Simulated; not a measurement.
Input (RI-MP2/def2-QZVPPD): A basis named .json is the Basis Set Exchange file of that set.

Input:
```yaml
crystal:
  periodic: [false, false, false]
  atoms:
    - {symbol: Si, position_ang: [0.00000000, 0.00000000, 0.00000000]}
basis:
  gaussian:
    orbitals: def2-QZVPPD.json
    fitting: {mean_field: def2-universal-jkfit, correlation: def2-QZVPPD-RIFIT.json}
total_charge: 1
magnetization: {spin_polarized: true, initial_magnetization: 1}
correlation: {method: mp2, electrons: outside_noble_gas}
scf: {lower_state_search: full}
```

End of the output:

```
Functional definition: HF
integrals: 0.01 GiB planned
128 factors; integrals over basis functions are off by at most 1.1e0 eV
183 factors; integrals over basis functions are off by at most 5.0e-1 eV
mean field: 0.08 GiB planned
mean field evaluation 1: about -7852.3999 eV, gradient 4.5e0 eV
mean field evaluation 2: about -7852.5724 eV, gradient 1.7e0 eV
mean field evaluation 4: about -7852.6097 eV, gradient 1.1e-1 eV
mean field evaluation 8: about -7852.6084 eV, gradient 3.3e-1 eV
mean field evaluation 16: about -7852.6099 eV, gradient 2.2e-4 eV
mean field evaluation 32: about -7852.6098 eV, gradient 1.1e-1 eV
mean field -7852.60985262 eV, -288.5780893938 hartree, gradient 2.2e-6 eV, S^2 0.766501; 6 other end points of the search recorded, 0 dependent functions left out
5 core orbitals not correlated
reference -7852.60985262 eV, -288.5780893938 hartree; 2, 1 occupied and 69, 70 virtual orbitals, 183 factors
second order -1.20402732 eV of doubles, -0.00000000 eV of singles
Total energy: -7853.81387994 eV, -288.6223365815 hartree
```
